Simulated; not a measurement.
Reactions of C$_{3}$H$_{6}$FNSi (`F[SiH2]C1C=NC1`).

Calculated with an electronic-structure code (gas phase, PBE0-D4/def2-TZVP geometries, no zero-point term in ΔE). CCSD(T)/CBS is the MP2 limit (def2-TZVPP, def2-QZVPP) plus CCSD(T) − MP2 in def2-TZVPP, frozen cores. This one scheme is used for every species. def2 core potentials past Kr. For Ge, I outer-core shells are correlated without core-valence functions, which leaves a few kJ/mol of doubt a bond. Scalar relativity is left out up to krypton. One conformer a species, not always the lowest.

```
                                                                  reaction  CCSD/CBS(def2) (kcal/mol)
             `F[SiH2]C1C=NC1` + `C[SiH2]N` → `C[SiH2]N[SiH2]F` + `C1=NCC1`                      -19.8
                            `F[SiH2]C1C=NC1` + HI → `F[SiH2]I` + `C1=NCC1`                      -20.3
  `F[SiH2]C1C=NC1` + `[F][GeH2][Cl]` → `F[SiH2][GeH]([F])[Cl]` + `C1=NCC1`                        0.5
        `F[SiH2]C1C=NC1` + `[NH2][AlH2]` → `F[SiH2][NH][AlH2]` + `C1=NCC1`                      -18.4
             `F[SiH2]C1C=NC1` + `O[SiH2]F` → `F[SiH2]O[SiH2]F` + `C1=NCC1`                      -30.8
`F[SiH2]C1C=NC1` + `[BH2][GeH2][OH]` → `[BH2][GeH2][O][SiH2]F` + `C1=NCC1`                      -30.8
```

Task: Give the CCSD(T)/CBS values in the same order. (Estimate.)

Result: Computed: -19.4, -19.9, 0.7, -17.8, -29.7, -29.8 kcal/mol.

Largest T1 diagnostic: 0.012, for `[BH2][GeH2][O][SiH2]F`.

Wall-clock times of runs on species here (2 to 13 atoms): PBE0-D4/def2-TZVPP single point (14 runs), 0.35 to 6.5 s each; PBE0-D4/def2-TZVP vibrational analysis (10 runs), 3.6 s to 2.6 min each. They ran on 2 to 4 threads of Arm Neoverse V1 or Arm Neoverse V2 (where recorded). Some hosts were shared, and the program was a development build.
